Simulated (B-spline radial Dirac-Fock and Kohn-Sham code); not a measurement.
## How core holes in Bk⁷⁺ decay

System: the Bk⁷⁺ ion, [Rn] 5f4.

The computed values come from an atomic code on a B-spline grid: independent-particle radiative and Coulomb Auger rates from relativistic LDA hole-state orbitals, with Dirac-Fock energies.

Partial widths are in eV. Coster-Kronig decay leaves a hole in the same principal shell; its rates are the weakest part of the model, often 1.5 to 2.5 times too large and more for N holes. Holes without an open Auger channel, or with an unreliable SCF state, are not listed.

| hole | radiative | Auger | Coster-Kronig | total | fluorescence yield | lifetime (fs) |
| --- | --- | --- | --- | --- | --- | --- |
| 1s | 112 | 2.27 | 0 | 115 | 0.980 | 0.00574 |
| 2s | 3.24 | 2.33 | 11.5 | 17.0 | 0.190 | 0.0386 |
| 2p1/2 | 5.53 | 3.16 | 2.52 | 11.2 | 0.494 | 0.0588 |
| 2p3/2 | 4.59 | 4.89 | 0 | 9.47 | 0.484 | 0.0695 |
| 3s | 0.163 | 1.78 | 17.8 | 19.8 | 0.00824 | 0.0333 |
| 3p1/2 | 0.173 | 1.88 | 13.5 | 15.5 | 0.0111 | 0.0424 |
| 3p3/2 | 0.195 | 2.74 | 8.37 | 11.3 | 0.0172 | 0.0582 |
| 3d3/2 | 0.254 | 3.74 | 0.0984 | 4.09 | 0.0622 | 0.161 |
| 3d5/2 | 0.234 | 4.02 | 0 | 4.25 | 0.0550 | 0.155 |
| 4s | 0.0107 | 0.530 | 10.4 | 10.9 | ? | ? |
| 4p1/2 | 0.0127 | 0.576 | 8.00 | 8.59 | 0.00147 | 0.0766 |
| 4p3/2 | 0.00894 | 0.665 | 7.06 | 7.73 | 0.00116 | 0.0851 |
| 4d3/2 | 0.00570 | 0.775 | 4.37 | 5.15 | 0.00111 | 0.128 |
| 4d5/2 | 0.00432 | 0.877 | 4.70 | 5.58 | 0.000775 | 0.118 |
| 4f5/2 | 0.000213 | 0.293 | 0 | 0.293 | 0.000726 | 2.25 |
| 4f7/2 | 0.000191 | 0.253 | 0 | 0.253 | 0.000754 | 2.60 |

Question: What are the fluorescence yield and the lifetime of the 4s hole?

Answer: The yield is the radiative width over the total, 0.000978, and the lifetime is ħ/Γ = 0.0602 fs.
